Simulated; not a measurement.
`C[Si]([SiH3])(Cl)Cl` and `C[Si](C)(Cl)Cl` differ in one atom or group.

PBE0-D4/def2-TZVP geometries, multiplicity 1.

| property | `C[Si]([SiH3])(Cl)Cl` |
| --- | --- |
| HOMO energy (B3LYP/def2-TZVPP) / eV | -7.86 |
| HOMO–LUMO gap (PBE/def2-TZVPP) / eV | 5.78 |
| size of the dipole moment (B3LYP/def2-TZVPP) / D | 1.95 |
| LUMO energy (B3LYP/def2-TZVPP) / eV | -0.41 |
| ideal-gas entropy at 298 K and 1 bar (rigid rotor, harmonic PBE0-D4/def2-TZVP) / J/(mol·K) | 391 |
| HOMO energy (PBE0/def2-TZVPP) / eV | -8.06 |

Task: What does the change do to each property? (Estimate.)

Result: The calculation gave: 
```tsv
property	`C[Si](C)(Cl)Cl`	shift
HOMO energy (B3LYP/def2-TZVPP) / eV	-8.39	-0.53
HOMO–LUMO gap (PBE/def2-TZVPP) / eV	7.26	1.48
size of the dipole moment (B3LYP/def2-TZVPP) / D	2.33	0.38
LUMO energy (B3LYP/def2-TZVPP) / eV	0.62	1.03
ideal-gas entropy at 298 K and 1 bar (rigid rotor, harmonic PBE0-D4/def2-TZVP) / J/(mol·K)	359	-32
HOMO energy (PBE0/def2-TZVPP) / eV	-8.62	-0.56
```

With PBE0 the HOMO falls by 0.56 eV and the LUMO rises by 1.18 eV, so the gap widens by about 1.74 eV. PBE moves the HOMO by -0.40 eV and ωB97M-V by -0.75 eV. Dipoles are sizes alone; their direction can turn.

B3LYP here is the variant with VWN-RPA as its local correlation; programs differ in this.

Positive LUMOs are unbound, so they and the gaps depend on the basis.

Wall-clock times of runs on species here (11 atoms): PBE0-D4/def2-TZVPP single point (2 runs), 4.7 to 5.5 s each; B97M-V/def2-TZVPP single point (2 runs), 10 to 12 s each; PBE0-D4/def2-TZVP relaxation (2 runs), 26 to 33 s each; PBE0-D4/def2-TZVP vibrational analysis (2 runs), 3.2 to 3.4 min each. They ran on 4 threads of Arm Neoverse V1 (where recorded). Some hosts were shared with other jobs. The program was a development build.
